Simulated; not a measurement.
The numbers below are computed, except where a source is named.
Species: Tl+. Configuration: [Xe] 4f14 5d10 5f2 (not the ground configuration).

Code: a radial shooting solver on a logarithmic mesh with Libxc functionals. Model: scalar-relativistic Kohn-Sham, LDA (Slater exchange, Perdew-Wang correlation), spin-polarised, spherical densities, point nucleus; open shells are filled with parallel spins first (spin-orbit coupling, left out, can overturn this in heavy ions).

Energy parts (eV):
| part | energy |
|---|---|
| total | -550577.72 |
| kinetic | 620189.55 |
| electron-nucleus | -1372043.97 |
| Hartree | 211256.67 |
| exchange-correlation | -9979.97 |

Orbitals (lengths in bohr, moments of r in powers of bohr; <r^-3> diverges for s and p1/2; r(90%) holds 90 % of the orbital's charge):
orbital  occ.  eigenvalue (eV)   <r^-3>  r(90%)      <r^2>       <r^4>
1s up       1        -85590.54        -  0.0299  0.0003690   3.759e-07
1s down     1        -85590.54        -  0.0299  0.0003690   3.759e-07
2s up       1        -15256.36        -   0.107   0.005608  0.00005454
2s down     1        -15256.36        -   0.107   0.005608  0.00005454
2p up       3        -13127.58    28130   0.102   0.004757  0.00004492
2p down     3        -13127.58    28130   0.102   0.004757  0.00004492
3s up       1        -3655.932        -   0.261    0.03611    0.001964
3s down     1        -3655.932        -   0.261    0.03611    0.001964
3p up       3        -3043.440     6494   0.268    0.03731    0.002180
3p down     3        -3043.440     6494   0.268    0.03731    0.002180
3d up       5        -2408.382    794.9   0.252    0.03089    0.001673
3d down     5        -2408.382    794.9   0.252    0.03089    0.001673
4s up       1        -830.2562        -   0.562     0.1733     0.04329
4s down     1        -830.2567        -   0.562     0.1733     0.04329
4p up       3        -629.4629     1588   0.606     0.1984     0.05812
4p down     3        -629.4635     1588   0.606     0.1984     0.05813
4d up       5        -394.2293    171.2   0.656     0.2236     0.07885
4d down     5        -394.2302    171.2   0.656     0.2236     0.07885
4f up       7        -133.7294    34.19   0.745     0.2628      0.1371
4f down     7        -133.7304    34.19   0.745     0.2628      0.1371
5s up       1        -150.5450        -    1.25     0.8599       1.068
5s down     1        -150.5469        -    1.25     0.8598       1.067
5p up       3         -95.4792    288.9    1.45      1.141       1.946
5p down     3         -95.4749    289.0    1.45      1.140       1.944
5d up       5         -34.3554    19.17    2.04      2.106       7.538
5d down     5         -34.3077    19.23    2.03      2.094       7.413
5f up       2          -3.3271  0.04191    9.22      42.85        2948
5f down     0          -2.5524  0.03856    10.4      52.97        4741

The highest occupied level is 5f up at -3.327 eV. Spin moment in Bohr magnetons: 2.

Timing: the calculation behind this took 0.3 s (wall time) on one thread (processor not recorded).
